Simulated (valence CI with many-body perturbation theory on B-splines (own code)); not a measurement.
**Which ion has this spectrum?**

A relativistic CI+MBPT calculation for an atom or ion with 33 electrons gives these levels (× 10³ cm⁻¹):

| J | Parity | E | g |
| --- | --- | --- | --- |
| 3/2 | odd | 0.00 | 1.33 |
| 3/2 | even | 2054.7 | 0.78 |
| 5/2 | even | 2970.6 | 1.19 |
| 3/2 | odd | 4114.4 | 1.46 |
| 5/2 | odd | 4177.9 | 1.19 |
| 1/2 | odd | 4266.1 | 0.65 |
| 5/2 | odd | 5196.1 | 0.85 |
| 7/2 | odd | 5481.1 | 1.13 |
| 5/2 | even | 5551.7 | 1.46 |
| 1/2 | even | 5745.0 | 2.02 |
| 3/2 | even | 5759.4 | 1.18 |
| 5/2 | even | 6153.1 | 0.96 |
| 3/2 | even | 6165.5 | 0.89 |
| 1/2 | even | 6165.6 | 0.19 |

The energies are calculated, and their last digits are not significant.

**Question.** Which is it?
A. Es66+
B. Rf71+
C. Md68+
D. Lr70+

**Answer.** C. Md68+, ground level (4s^2 4p1/2^2 4p3/2) J=3/2.

Timing: a run of the calculation behind this took 4.9 min on one thread of Arm Neoverse V2. The host was shared with other jobs.
